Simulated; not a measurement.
# What each rung costs, and what it gives

Saddle point of C$_{2}$H$_{7}$FGe, singlet (CH₃FGe ([CH3][Ge][F]) + CH₄ → C₂H₆Ge ([CH3][Ge][CH3]) + HF; bonds formed: Ge1–C5, F2–H3; bonds broken: Ge1–F2, H3–C5), PBE0-D4/def2-TZVP structure:

```json
{"atom": "Ge1", "x (Å)": "-1.0456", "y (Å)": "-0.2362", "z (Å)": "0.7972"}
{"atom": "F2", "x (Å)": "-0.1584", "y (Å)": "-1.9880", "z (Å)": "0.0421"}
{"atom": "H3", "x (Å)": "-0.2643", "y (Å)": "-1.1370", "z (Å)": "-0.6916"}
{"atom": "C4", "x (Å)": "0.7171", "y (Å)": "0.4480", "z (Å)": "1.4233"}
{"atom": "C5", "x (Å)": "-0.6157", "y (Å)": "0.1060", "z (Å)": "-1.3219"}
{"atom": "H6", "x (Å)": "0.9258", "y (Å)": "0.0393", "z (Å)": "2.4156"}
{"atom": "H7", "x (Å)": "0.6579", "y (Å)": "1.5372", "z (Å)": "1.5250"}
{"atom": "H8", "x (Å)": "1.5433", "y (Å)": "0.1987", "z (Å)": "0.7559"}
{"atom": "H9", "x (Å)": "-0.6166", "y (Å)": "1.1794", "z (Å)": "-1.0968"}
{"atom": "H10", "x (Å)": "0.3213", "y (Å)": "-0.0395", "z (Å)": "-1.8791"}
{"atom": "H11", "x (Å)": "-1.4647", "y (Å)": "-0.1080", "z (Å)": "-1.9697"}
```

Barriers are electronic and count from the start structure reached by relaxing down the imaginary mode.

Program: an electronic-structure code. Basis: as named in each row. Cores are frozen in the correlated methods. Filled d shells of the heavier atoms are correlated. The def2 sets are not built for correlating such inner shells, so the correlated values are less sure here. B3LYP uses VWN-RPA correlation. Extrapolation: Hartree–Fock as exp(−7.88 √X), correlation as X^−2.97.

Times are rough, for one single point on 8 threads of a shared host (Arm Neoverse V1).

The estimate by CCSD(T) at an estimated basis limit (MP2 extrapolated from triple and quadruple zeta, plus CCSD(T) − MP2 in triple zeta) is 41.44 kcal/mol.

```json
{"method": "HF", "basis": "STO-3G", "time (s)": "under 1", "barrier (kcal/mol)": "59.45", "method less estimate": "18.02"}
{"method": "PBE-D4", "basis": "STO-3G", "time (s)": "under 1", "barrier (kcal/mol)": "31.97", "method less estimate": "-9.46"}
{"method": "SPW92", "basis": "def2-SVP", "time (s)": "under 1", "barrier (kcal/mol)": "22.62", "method less estimate": "-18.82"}
{"method": "B3LYP-D4", "basis": "6-31G", "time (s)": "under 1", "barrier (kcal/mol)": "44.03", "method less estimate": "2.59"}
{"method": "PBE-D4", "basis": "def2-SVP", "time (s)": "under 1", "barrier (kcal/mol)": "31.67", "method less estimate": "-9.77"}
{"method": "PBE0-D4", "basis": "def2-SVP", "time (s)": "under 1", "barrier (kcal/mol)": "34.91", "method less estimate": "-6.53"}
{"method": "SPW92", "basis": "def2-TZVPP", "time (s)": "under 1", "barrier (kcal/mol)": "25.12", "method less estimate": "-16.32"}
{"method": "PBE-D4", "basis": "def2-TZVPP", "time (s)": "1", "barrier (kcal/mol)": "34.09", "method less estimate": "-7.35"}
{"method": "BLYP-D4", "basis": "def2-TZVPP", "time (s)": "1", "barrier (kcal/mol)": "40.19", "method less estimate": "-1.24"}
{"method": "B3LYP-D4", "basis": "def2-TZVPP", "time (s)": "1", "barrier (kcal/mol)": "41.99", "method less estimate": "0.55"}
{"method": "BHLYP-D4", "basis": "def2-TZVPP", "time (s)": "1", "barrier (kcal/mol)": "46.07", "method less estimate": "4.63"}
{"method": "PBE0-D4", "basis": "def2-TZVPP", "time (s)": "2", "barrier (kcal/mol)": "37.06", "method less estimate": "-4.37"}
{"method": "CAM-B3LYP-D4", "basis": "def2-TZVPP", "time (s)": "2", "barrier (kcal/mol)": "42.25", "method less estimate": "0.82"}
{"method": "r2SCAN-D4", "basis": "def2-TZVPP", "time (s)": "2", "barrier (kcal/mol)": "36.80", "method less estimate": "-4.64"}
{"method": "r2SCAN0-D4", "basis": "def2-TZVPP", "time (s)": "2", "barrier (kcal/mol)": "38.76", "method less estimate": "-2.68"}
{"method": "wB97M-V", "basis": "def2-SVP", "time (s)": "3", "barrier (kcal/mol)": "37.15", "method less estimate": "-4.29"}
{"method": "B2PLYP", "basis": "def2-TZVPP", "time (s)": "3", "barrier (kcal/mol)": "42.25", "method less estimate": "0.81"}
{"method": "RPA on PBE", "basis": "def2-TZVPP", "time (s)": "3", "barrier (kcal/mol)": "41.05", "method less estimate": "-0.39"}
{"method": "PBE-QIDH", "basis": "def2-TZVPP", "time (s)": "3", "barrier (kcal/mol)": "39.07", "method less estimate": "-2.36"}
{"method": "wB97X-V", "basis": "def2-TZVPP", "time (s)": "4", "barrier (kcal/mol)": "41.52", "method less estimate": "0.09"}
{"method": "CCSD(T)", "basis": "def2-SVP", "time (s)": "4", "barrier (kcal/mol)": "44.14", "method less estimate": "2.71"}
{"method": "wB97M-V", "basis": "def2-TZVPP", "time (s)": "4", "barrier (kcal/mol)": "40.30", "method less estimate": "-1.14"}
{"method": "B97M-V", "basis": "def2-TZVPP", "time (s)": "4", "barrier (kcal/mol)": "42.92", "method less estimate": "1.48"}
{"method": "MP2", "basis": "def2-QZVPP", "time (s)": "12", "barrier (kcal/mol)": "39.50", "method less estimate": "-1.94"}
{"method": "CCSD(T)", "basis": "def2-TZVPP", "time (s)": "84", "barrier (kcal/mol)": "41.21", "method less estimate": "-0.22"}
```

All methods are single points on the PBE0-D4 structures.

T1 diagnostic: at most 0.013.

Labels in which every atom is bracketed show which atoms are joined, not bond orders.
